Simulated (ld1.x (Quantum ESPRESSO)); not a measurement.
**Ra (Z = 88), PAW: configuration errors across variants**

```json
{"Element": "Ra", "Generator": "ld1.x (Quantum ESPRESSO) 7.5", "Type": "PAW", "Functional": "Wu–Cohen", "Relativity": "scalar-relativistic", "Frozen core": "[Xe] 4f14 5d10", "Valence charge": "10", "Reference configuration": "6s2 6p6 6d0.5 7s1.5 7p0", "Partial waves": "6s (bound): rcut 2.40, rcutus 2.60 bohr; 7s (bound): rcut 2.40, rcutus 2.60 bohr; 6p (bound): rcut 3.40, rcutus 3.65 bohr; 7p (bound, empty): rcut 3.40, rcutus 3.65 bohr; 6d (bound): rcut 3.50, rcutus 4.55 bohr; 6d channel at 1.7 Ry: rcut 3.50, rcutus 4.55 bohr", "Local potential": "all-electron potential smoothed inside 4.00 bohr (lloc = -1)", "Core correction": "Bessel-smoothed model core inside 1.25 bohr", "Augmentation charge": "PSQ, inside the norm-conserving radii"}
```

All-electron excitation energies from the reference (eV): (1) 6s2 6p6 6d0 7s2 7p0 -0.994; (2) 6s2 6p6 6d0 7s1 7p0 4.454; (3) 6s2 6p6 6d0 7s0 7p0 14.474.

The overlap operator is not positive definite (basis up to 400 Ry) in “local potential all-electron potential smoothed inside 2.65 bohr (lloc = -2)”. Such files are unfit for use, however small their errors in these radial tests.

Tests that are not counted but printed errors over 1 eV. “augmentation BESSEL, radius 2.25 bohr”: 6s1 6p6 6d0 7s2 7p0 (solver errors, printed error -404 eV). “waves 6s (bound): rcut 1.52, rcutus 1.62 bohr; 7s (bound): rcut 1.52, rcutus 1.62 bohr”: 6s1 6p6 6d0 7s2 7p0 (solver errors, printed error -404 eV).

2 further variants failed, have other tests or another functional or relativity, and are left out.

Errors AE − PS in meV (a dash: test not solved or not reliable):

| change | (1) | (2) | (3) | bound ghosts |
| --- | --- | --- | --- | --- |
| base | +1.6 | -0.2 | -1.1 | none |
| wave 6d channel at 1.7 Ry: rcut 3.50, rcutus 4.55 bohr becomes 6d channel at -0.05 Ry: rcut 3.50, rcutus 4.55 bohr | +1.6 | -0.2 | -1.1 | none |
| augmentation BESSEL, radius 2.25 bohr | +1.6 | +1.0 | +3.8 | none |
| waves 6s (bound): rcut 1.52, rcutus 1.62 bohr; 7s (bound): rcut 1.52, rcutus 1.62 bohr | +1.6 | -0.3 | -1.6 | none |
| local potential all-electron potential smoothed inside 2.65 bohr (lloc = -2) | – | – | – | not determined (overlap not positive) |

(1) Give the same row for: local potential all-electron potential smoothed inside 3.72 bohr (lloc = -1).

Results:

(1) +2.1, +1.4, +1.5; bound ghosts: none.

Time and hardware: 6 timed runs behind this took 1.7 to 3 s of wall time each (median 2.5 s), on one thread (processor not recorded).
